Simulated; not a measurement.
# Worked example: the barrier

An elementary step of CH$_{7}$BO$_{2}$S, singlet (CH₅BO₂ ([CH3][B]([OH])[OH]) + H₂S → BH₃SO₂ ([OH][B]([OH])[SH]) + CH₄; bonds formed: B1–S6, C2–H5; bonds broken: B1–C2, H5–S6). “Start” is the structure reached by relaxing down from the saddle towards the reactants; PBE0-D4/def2-TZVP structures. The saddle:

B1  (-0.367, -0.169, -0.266)
C2  (0.270, 0.054, 1.364)
O3  (-0.013, -1.459, -0.634)
O4  (-1.656, 0.356, -0.291)
H5  (0.671, 0.687, 0.211)
S6  (0.851, 1.257, -1.383)
H7  (1.203, -0.461, 1.587)
H8  (0.209, 1.022, 1.863)
H9  (-0.563, -0.551, 1.731)
H10  (-0.513, -1.765, -1.394)
H11  (-1.922, 0.660, -1.160)
H12  (1.829, 0.370, -1.628)
(Å)

Computed with an electronic-structure code (basis: def2-TZVPP and def2-QZVPP); correlated methods freeze the cores.

Energies in eV:

| quantity | saddle | start |
| --- | --- | --- |
| Hartree–Fock, triple zeta (X = 3) | -16708.05737 | -16710.98284 |
| Hartree–Fock, quadruple zeta (X = 4) | -16708.64285 | -16711.57724 |
| MP2 correlation, X = 3 | -26.89674 | -25.93034 |
| MP2 correlation, X = 4 | -28.92222 | -27.93395 |
| CCSD(T) correlation, X = 3 | -29.01026 | -28.19619 |

**Question.** Work out the barrier at the basis limit: extrapolate Hartree–Fock as E(X) = E∞ + A exp(−7.88 √X) and the MP2 correlation as E(X) = E∞ + B X^−2.97 (the exponents that Neese and Valeev fitted for def2-TZVPP and QZVPP), then add CCSD(T) − MP2 in triple zeta.

**Answer.** Each step is linear, so take the differences first (saddle − start): Hartree–Fock 2.92547 (X = 3) and 2.93439 (X = 4); MP2 correlation -0.96640 and -0.98827; CCSD(T) correlation -0.81407.
Two points give E∞ = E(4) + w [E(4) − E(3)], with w = 1/(exp(7.88 (2 − √3)) − 1) = 0.1377 for Hartree–Fock and w = 1/((4/3)^2.97 − 1) = 0.7407 for the correlation.
Hartree–Fock: 2.93439 + 0.1377 × 0.00892 = 2.9356 eV.
MP2 correlation: -0.98827 + 0.7407 × (-0.02187) = -1.0045 eV.
CCSD(T) − MP2: -0.81407 − (-0.96640) = 0.1523 eV.
Sum: 2.9356 + (-1.0045) + 0.1523 = 2.0834 eV, or 48.04 kcal/mol. Plain CCSD(T) in triple zeta gives 2.1114 eV, so the larger basis shifts the result by -0.0280 eV.

No T1 diagnostic of these runs exceeds 0.012.

Labels in which every atom is bracketed show which atoms are joined, not bond orders.

For scale, one of the runs: CCSD(T)/def2-TZVPP, 264 basis functions, launched by `dft run in.yaml --threads 8 --pin off --events-out ev --progress --plain --max-ram 19148MiB`. Hardware: 8 CPU threads of an Arm Neoverse V1, shared host. Wall time 2.2 min; peak host memory 6.8 GiB.
